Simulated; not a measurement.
Results of a calculation; reference values are marked as such.
Species: U88+. Configuration: [He] 2s2 (the NIST ground configuration). Code: a radial shooting solver on a logarithmic mesh with Libxc functionals. Model: non-relativistic Kohn-Sham, LB94 model potential, spin-polarised, spherical densities, point nucleus; relativity is left out, which matters for an element this heavy.

Unscreened Slater integrals over Kohn-Sham orbitals (eV). They are taken over the spin-up orbitals. Empty in this configuration: 2p.

integral    value
F0(2s,2s)  370.26
F0(2s,1s)  516.88
G0(2s,1s)  53.319
F0(2s,2p)  398.62
G1(2s,2p)  217.60
F0(1s,1s)  1557.7
F0(1s,2p)  596.96
G1(1s,2p)  123.38
F0(2p,2p)  445.56
F2(2p,2p)  215.13

Cost: the run behind this took 0.05 s on one thread (processor not recorded).
